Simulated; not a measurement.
Species: Ti, charge 0, triplet.

Quantity: quintet-triplet gap (Ti (quintet) against Ti (triplet), E(quintet) - E(triplet)), in eV. Open shells are spin-unrestricted; no spin-orbit coupling. The -DK rows use spin-free X2C, correlate 3s3p of the metal (1s2s2p frozen) and give its partners the cc-pVXZ-DK valence sets. CBS(X,Y): correlation extrapolated as X^-3, Hartree-Fock from the larger set. A bracket is a step between two methods taken in the basis named. The functionals are non-relativistic, so their differences from the -DK rows include any scalar relativity. Double hybrids freeze cores in their MP2 part. Open-shell metal atoms are single determinants of the lowest configuration found, not pure terms.

CCSD(T)/CBS(cc-pwCVTZ-DK,cc-pwCVQZ-DK) + [CCSDT(Q) - CCSD(T)]/cc-pwCVTZ-DK gives 0.82 eV.

**Question.** What does PBE/def2-TZVPD give here, and how do the other levels compare?

**Answer.** PBE gives -0.19 eV, 1.01 eV below it. Differences of the others: B3LYP/def2-TZVPD -0.61; PBE0/def2-TZVPD -0.87; wB97M-V/def2-TZVPD -0.40; B2PLYP/def2-TZVPD -0.26; CCSD(T)/CBS(cc-pwCVTZ-DK,cc-pwCVQZ-DK) -0.02 eV.
